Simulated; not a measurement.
Reactions of C2H5NO2, SMILES `CN=C(O)O`.

Isolated molecules relaxed with PBE0-D4/def2-TZVP; ΔE leaves out vibrations. CCSD(T)/CBS adds triple-zeta CCSD(T) − MP2 to the extrapolated MP2 energy (def2 sets, frozen cores). This one scheme is used for every species, atoms too. Double bonds are as drawn, so ΔE can hold a change between cis and trans. DFT in def2-TZVPP. B3LYP here is the variant with VWN-RPA as its local correlation; programs differ in this. Open shells (•) are unrestricted, without spin–orbit coupling. Spin–orbit coupling would lower the free atoms: a little for C, O. One conformer a species, not always the lowest.

| reaction | B3LYP-D4 (eV) | CCSD/CBS(def2) (eV) | ωB97M-V (eV) |
| --- | --- | --- | --- |
| `CN=C(O)O` → `NCOC=O` | -0.18 | -0.14 | -0.13 |
| `CN=C(O)O` + `CC#CCC` → `CCC#CCC` + `N=C(O)O` | -0.24 | -0.29 | -0.26 |
| `CN=C(O)O` + `CBNC` → `CBN(C)C` + `N=C(O)O` | 0.00 | -0.01 | 0.00 |
| `CN=C(O)O` → `NC(=O)CO` | -0.49 | -0.47 | -0.46 |
| `CN=C(O)O` + HCl → `C/N=C(/O)Cl` + H₂O | 0.17 | 0.19 | 0.24 |
| `CN=C(O)O` + H–F → `C/N=C(/O)F` + H₂O | 0.11 | 0.16 | 0.13 |
| `CN=C(O)O` → `[CH2]` (triplet) + `N=C(O)O` | 4.17 | 4.10 | 4.25 |
| `CN=C(O)O` → `COC(=N)O` | 0.11 | 0.12 | 0.12 |
| `CN=C(O)O` → 2 C• + 5 H• + N• + 2 O• | 41.49 | 40.59 | 41.65 |

Problem. Give the CCSD(T)/CBS values in the same order. (Estimate.)

Solution. The program gave: -0.14, -0.28, -0.02, -0.45, 0.15, 0.17, 4.22, 0.13, 41.41 eV.

Largest T1 diagnostic: 0.015, for `NCOC=O`.

Wall-clock times of runs on species here: PBE0-D4/def2-TZVP vibrational analysis (13 runs), 0.8 s to 3.6 min each. They ran on 2 to 4 threads of various AMD EPYC, Arm Neoverse and Intel Xeon processors (where recorded), plus one NVIDIA H100 GPU for 2 of the runs. Some shared hosts and GPUs; development build.
